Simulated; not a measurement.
Cd3+, 45 electrons, occupied as [Ar] 3d10 4s2 4p5 4d10 (not the ground configuration).

Method: scalar-relativistic Kohn-Sham, LDA (Slater exchange, Perdew-Wang correlation), spin-unpolarised, spherical densities, point nucleus; computed with a radial shooting solver on a logarithmic mesh with Libxc functionals.

Energy parts (eV):
total: -151979.250
kinetic: 158108.326
electron-nucleus: -365931.527
Hartree: 59870.516
exchange-correlation: -4026.566

Orbitals (lengths in bohr, moments of r in powers of bohr; r(90%) holds 90 % of the orbital's charge):
orbital  occ.  eigenvalue (eV)      <r^4>      <r>  r(90%)
1s          2        -26533.77  4.077e-06  0.03043  0.0546
2s          2        -3973.002  0.0007195   0.1318   0.204
2p          6        -3571.349  0.0005155   0.1149   0.187
3s          2        -771.3445    0.03320   0.3589   0.528
3p          6        -639.5381    0.03532   0.3575   0.538
3d         10        -432.5414    0.03315   0.3348   0.529
4s          2        -142.9118      1.114   0.8729    1.27
4p          5        -103.7006      1.647   0.9483    1.40
4d         10         -47.0564      4.969    1.187    1.84

The highest occupied level is 4d at -47.056 eV. Summed over all electrons, <r^2> = 26.19 bohr^2, which gives a Langevin (diamagnetic) susceptibility term of -20.7 x 10^-6 cm^3/mol.

Timing: the calculation behind this took 0.12 s on one thread (processor not recorded).
